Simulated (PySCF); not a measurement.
## No⁸⁵⁺: ionisation energy

No⁸⁵⁺ [Ne] 3s2 3p5 (2P) → No⁸⁶⁺ [Ne] 3s2 3p4 (3P), as a difference of total energies. Calculation: PySCF 2.14, in an even-tempered Gaussian basis (16 s from 32 bohr⁻², ratio 2.5; 13 p from 42 bohr⁻², ratio 2.5; 4 d from 160 bohr⁻², ratio 2.7; 4 f from 250 bohr⁻², ratio 2.7); scalar relativity by spin-free X2C-1e. Correlated levels: outer shells: 1s2 frozen; virtual orbitals above 40 to 60 times the deepest correlated orbital energy dropped. The calculations carry no spin-orbit coupling.

```
                method  ionisation energy (eV)
                   UHF                 13098.2
                   LDA                 13098.8
                   PBE                 13101.1
                  PBE0                 13100.9
                r2SCAN                 13102.3
                revPBE                 13101.0
                B2PLYP                 13100.7
    MP2 (outer shells)                 13099.8
SCS-MP2 (outer shells)                 13099.7
```

Spin-orbit coupling is strong in these open shells (close to jj coupling). The scalar numbers leave it out and a first-order estimate fails, so it can dominate the gap to the real levels.

Breit and QED terms and the two-electron picture change are absent.

For comparison: 12600 ± 220 eV (theoretical estimate listed by NIST; NIST Atomic Spectra Database, ionization energies).
